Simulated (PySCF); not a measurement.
SMILES FC(F)(F)[Si](F)(F)Cl, singlet (PBE0/def2-SVP optimised geometry):

```
8

F     -0.746    -0.917     2.686
C     -1.153    -1.598     1.612
F     -0.681    -2.843     1.711
F     -2.487    -1.660     1.646
Si    -0.547    -0.759     0.000
F      1.052    -0.759     0.000
F     -1.052     0.759     0.000
Cl    -1.248    -1.734    -1.622
```

Calculation: PBE0/def2-TZVP (PySCF).

Task: What are the frontier orbital energies and the dipole moment?

Result: HOMO-2 -10.86 eV, HOMO-1 -10.59 eV, HOMO -10.22 eV, LUMO 0.14 eV, LUMO+1 0.25 eV; dipole moment 0.91 D.

On the same geometry PBE/def2-TZVP in PySCF gives HOMO-2 -9.23 eV, HOMO-1 -9.02 eV, HOMO -8.59 eV, LUMO -0.81 eV, LUMO+1 -0.78 eV; dipole moment 0.80 D.

Meta-Löwdin charges at PBE0/def2-TZVP: F1 -0.26, C2 0.54, F3 -0.26, F4 -0.26, Si5 1.42, F6 -0.47, F7 -0.47, Cl8 -0.23.
